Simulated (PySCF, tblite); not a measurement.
**Complex of germylene GeCl2 and hydrogen fluoride**

A gas-phase complex of germylene GeCl2 and hydrogen fluoride; neutral, singlet. The structure comes from a short search (6 tight-binding starts) and was relaxed by PBE0-D3(BJ)/def2-SVPD; another way of binding may lie lower. Frequencies by PBE0-D3(BJ)/def2-SVPD show no clear imaginary mode.

| part | name | SMILES | atoms | charge | multiplicity |
| --- | --- | --- | --- | --- | --- |
| 1 | germylene GeCl2 | [Cl][Ge][Cl] | 1–3 | 0 | 1 |
| 2 | hydrogen fluoride | F | 4–5 | 0 | 1 |

```xyz
5

Cl   -1.851    0.363   -0.185
Ge   -0.024   -0.996   -0.233
Cl    1.537    0.561   -0.153
F    -0.522   -0.557   -2.603
H    -1.210    0.016   -2.320
```
(Å; atoms numbered from 1)

Contacts between parts, classed by geometry: F4···Ge2 2.462 Å (closest for its radii); H5···Cl1 2.256 Å (hydrogen bond, 126°).

Interaction energies are complex less parts, with the parts frozen as they stand in it; counterpoise-corrected, in kcal/mol (PySCF).

How strongly do the parts interact, level by level?


```json
{"level": "wB97M-D3(BJ)/def2-TZVPD", "interaction": "-7.41", "superposition error removed": "-0.23"}
{"level": "PBE0-D3(BJ)/def2-TZVPD", "interaction": "-7.65", "superposition error removed": "-0.25"}
{"level": "RI-MP2/aug-cc-pVTZ", "interaction": "-6.26", "superposition error removed": "-2.19"}
```

What holds them together? Decompose the wB97M-D3(BJ)/def2-TZVPD energy: frozen parts, their antisymmetrised product, then relaxation.

electrostatic -21.6, Pauli repulsion +28.0, orbital relaxation -12.6, dispersion correction -1.4 kcal/mol, which sum to the value before the counterpoise correction; the Pauli term holds the exchange-correlation of the frozen density too. Of the attraction, 61 % is electrostatic, 35 % is orbital relaxation, 4 % is dispersion correction.

The parts were also relaxed and run alone, at the levels used for the complex: vibrations by PBE0-D3(BJ)/def2-SVPD; shieldings by PBE0/pcSseg-2.

How do these values change when the complex forms?


| property | alone | in the complex | change |
| --- | --- | --- | --- |
| F4–H5 bond (Å) | 0.920 | 0.939 | +0.019 |
| stretch carried by H5 (cm⁻¹, harmonic) | 4151 | 3773 | -378 |
| its infrared intensity (km/mol) | 127 | 203 |  |
| shielding of H5 (ppm) | 29.19 | 26.26 | -2.93 |
| shielding of Cl1 (ppm) | 405.8 | 580.7 | +175.0 |
| shielding of F4 (ppm) | 410.9 | 304.0 | -106.9 |

Shieldings and excitations lack spin-orbit coupling, which matters at and next to atoms heavier than Zn.

Run times: inputs of 5 atoms, on one thread of Arm Neoverse V2. For example: PBE0/pcSseg-2 NMR shielding in PySCF, 26 s. The hosts were shared with other jobs, which can slow a run.
